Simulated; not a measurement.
Reaction (redistribution): `[O]=[W]([F])([F])([Cl])[Cl]` + `O[SiH]1CN1` → `[O]=[W]([OH])([F])([F])[Cl]` + `Cl[SiH]1CN1`

Gas-phase electronic energies from the program, PBE0-D4/def2-TZVP geometries. CBS: MP2 limit from def2 TZ/QZ plus the TZ coupled-cluster correction, frozen cores. Functionals use def2-TZVPP. Elements past krypton have def2 core potentials. For W outer-core shells are correlated without core-valence functions, which leaves a few kJ/mol of doubt a bond. Each species was taken in one conformer, which may not be the lowest.

```csv
species,r2SCAN0-D4 energy (Eh)
`[O]=[W]([F])([F])([Cl])[Cl]`,-1262.57753
`O[SiH]1CN1`,-460.54178
`[O]=[W]([OH])([F])([F])[Cl]`,-878.20424
`Cl[SiH]1CN1`,-844.91088
```

(1) Work out ΔE.

Largest T1 diagnostic among the species: 0.021, so the coupled-cluster value is less sure than usual.

## Answers

(1) ΔE = (-878.20424) + (-844.91088) − (-1262.57753) − (-460.54178) = 0.00419 Eh = +11.0 kJ/mol. CCSD(T)/CBS gives +13.1 kJ/mol.

At CCSD(T), def2-SVP lies −17.3 kJ/mol from the extrapolated value and def2-TZVPP −0.5 kJ/mol. In def2-TZVPP, CCSD(T) changes the Hartree–Fock value by +7.2 kJ/mol (the triples alone add +2.9 kJ/mol) and MP2 changes it by +17.1 kJ/mol.

Wall-clock times of runs on species here (6 to 9 atoms): PBE0-D4/def2-TZVPP single point (4 runs), 2.4 to 3.8 s each; CCSD(T)/def2-TZVPP single point (4 runs), 52 s to 6 min each. They ran on 2 to 4 threads of various Arm Neoverse and Intel Xeon processors. The hosts were shared, and the program was a development build.
